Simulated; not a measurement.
N$_{2}$O, triplet, geometry from GFN2-xTB (a higher spin typed on purpose: for a closed-shell molecule this is an excited state); R2SCAN/pcseg-1.

Input for the program:
Input:
```yaml
crystal:
  periodic: [false, false, false]
  atoms:
    - {symbol: N, position_ang: [-1.11207951, 0.18770142, -0.08796653]}
    - {symbol: N, position_ang: [-0.06669695, -0.37241031, 0.09662560]}
    - {symbol: O, position_ang: [1.03142941, 0.16162027, -0.00757669]}
basis:
  gaussian:
    orbitals: pcseg-1.json
hamiltonian:
  xc: r2scan
magnetization: {spin_polarized: true, initial_magnetization: 2}
```
The basis file holds pcseg-1 in the JSON format of the Basis Set Exchange.

Output, abridged:

```
Functional definition: r2SCAN
484 factors; their error is unknown
mean field evaluation 1: about -5017.1657 eV, gradient 1.8e1 eV
mean field evaluation 2: about -5014.1374 eV, gradient 3.1e1 eV
mean field evaluation 4: about -5018.4637 eV, gradient 4.6e0 eV
mean field evaluation 8: about -5018.5452 eV, gradient 1.8e-1 eV
mean field evaluation 16: about -5018.5108 eV, gradient 4.5e-4 eV
mean field -5018.51079669 eV, -184.4268701095 hartree, gradient 9.1e-6 eV, S^2 2.006288; 1 other end points of the search recorded, 0 dependent functions left out
reference -5018.51079983 eV, -184.4268702248 hartree; 12, 10 occupied and 30, 32 virtual orbitals, 484 factors
Total energy: -5018.51079983 eV, -184.4268702248 hartree
```
